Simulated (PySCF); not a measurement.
## Finite-field polarisability of Zr²⁺ (zirconium, charge +2)

[Kr] 4d2, high-spin 3F determinant. Calculation: PySCF 2.14, in x2c-TZVPPall with one added diffuse shell each of s, p, d, f type (9s7p7d3f1g, 95 functions); scalar relativity by spin-free X2C-1e. Frozen: [Kr]. Energy changes in a uniform field (μhartree):

| axis | F (au) | HF | MP2 | CCSD | CCSD(T) |
| --- | --- | --- | --- | --- | --- |
| x | 0.0042 | -99.562 | -100.254 | -100.891 | -100.891 |
| x | 0.0084 | -398.800 | -401.603 | -404.214 | -404.214 |
| y | 0.0042 | -99.562 | -100.254 | -100.891 | -100.891 |
| y | 0.0084 | -398.800 | -401.603 | -404.214 | -404.214 |
| z | 0.0042 | -99.627 | -100.319 | -100.955 | -100.955 |
| z | 0.0084 | -399.848 | -402.653 | -405.241 | -405.241 |

Task: Derive α along x at CCSD(T) from the two fields.

Result: With ΔE = −αF²/2 − γF⁴/24, α = −(16 ΔE(F) − ΔE(2F))/(6F²) = 11.43 bohr³.

Task: And the mean polarisability at each level?

Result: HF 11.28, MP2 11.36, CCSD 11.43, CCSD(T) 11.43 bohr³.
